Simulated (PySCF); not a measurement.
[Cr(CN)6]4-: Cr(II) (d4), charge -4. The structure is a PBE0-D3(BJ)/def2-SVP, IEF-PCM water geometry optimised for multiplicity 3; coordination octahedral, point group D2h, metal–donor distances 2.05–2.08 Å.

Method (PySCF 2.14, density fitting): CASSCF(4,5) with orbitals averaged over all microstates of the shell, strongly contracted NEVPT2 on the averaged canonical orbitals; basis x2c-TZVPall on the metal, x2c-SVPall elsewhere; spin-free X2C; IEF-PCM water; spin-orbit coupling by state interaction with the mean-field operator over all roots.

CASSCF energies above the lowest CASSCF root:

```json
{"state": "3B3g (from 3T1g)", "CASSCF / cm⁻¹": "0"}
{"state": "3B1g (from 3T1g)", "CASSCF / cm⁻¹": "243"}
{"state": "3B2g (from 3T1g)", "CASSCF / cm⁻¹": "248"}
{"state": "5Ag (from 5Eg)", "CASSCF / cm⁻¹": "2847"}
{"state": "5B1g (from 5Eg)", "CASSCF / cm⁻¹": "3705"}
{"state": "1B3g (from 1T2g)", "CASSCF / cm⁻¹": "8770"}
{"state": "1Ag (from 1T2g)", "CASSCF / cm⁻¹": "8952"}
{"state": "1B2g (from 1T2g)", "CASSCF / cm⁻¹": "9048"}
{"state": "1Ag (from 1Eg)", "CASSCF / cm⁻¹": "10251"}
{"state": "1B1g (from 1Eg)", "CASSCF / cm⁻¹": "10319"}
{"state": "1Ag (from 1A1g)", "CASSCF / cm⁻¹": "18296"}
{"state": "3Ag (from 3Eg)", "CASSCF / cm⁻¹": "19239"}
{"state": "3B2g (from 3T1g)", "CASSCF / cm⁻¹": "19504"}
{"state": "3B3g (from 3T1g)", "CASSCF / cm⁻¹": "19557"}
{"state": "3B1g (from 3Eg)", "CASSCF / cm⁻¹": "19688"}
{"state": "3B1g (from 3T1g)", "CASSCF / cm⁻¹": "20050"}
{"state": "3Ag (from 3T2g)", "CASSCF / cm⁻¹": "20420"}
{"state": "3B2g (from 3T2g)", "CASSCF / cm⁻¹": "20838"}
{"state": "3B3g (from 3T2g)", "CASSCF / cm⁻¹": "21021"}
{"state": "3Ag (from 3A1g)", "CASSCF / cm⁻¹": "22482"}
{"state": "3B1g (from 3A2g)", "CASSCF / cm⁻¹": "23318"}
{"state": "3Ag (from 3Eg)", "CASSCF / cm⁻¹": "26041"}
```

Task: How does dynamic correlation (SC-NEVPT2) move these states?

Result: 
```csv
state,NEVPT2 / cm⁻¹,shift / cm⁻¹
3B3g (from 3T1g),0,0
3B1g (from 3T1g),424,+181
3B2g (from 3T1g),385,+138
5Ag (from 5Eg),12194,+9347
5B1g (from 5Eg),13091,+9386
1B3g (from 1T2g),8358,-413
1Ag (from 1T2g),8664,-288
1B2g (from 1T2g),8730,-318
1Ag (from 1Eg),9972,-279
1B1g (from 1Eg),10159,-160
1Ag (from 1A1g),18394,+98
3Ag (from 3Eg),27446,+8207
3B2g (from 3T1g),26917,+7414
3B3g (from 3T1g),27057,+7500
3B1g (from 3Eg),27877,+8190
3B1g (from 3T1g),27663,+7613
3Ag (from 3T2g),27760,+7339
3B2g (from 3T2g),28256,+7418
3B3g (from 3T2g),28470,+7448
3Ag (from 3A1g),29242,+6760
3B1g (from 3A2g),30650,+7332
3Ag (from 3Eg),32172,+6131
```

NEVPT2 lifts 3B3g (from 3T1g) from 19557 to 27057 cm⁻¹; on the d shell alone it tends to overshoot states that fill the eg-type orbitals. An active orbital has only 0.73 squared overlap with the free ion's shell, so the metal shell alone is a small active space here. Gaps between spin states lean to high spin in this active space.

The PySCF run behind this (13 atoms in its input) took 33 s of wall time on one thread of Arm Neoverse V2, with a peak memory of 0.84 GiB. The host was shared with other jobs, which can slow a run.
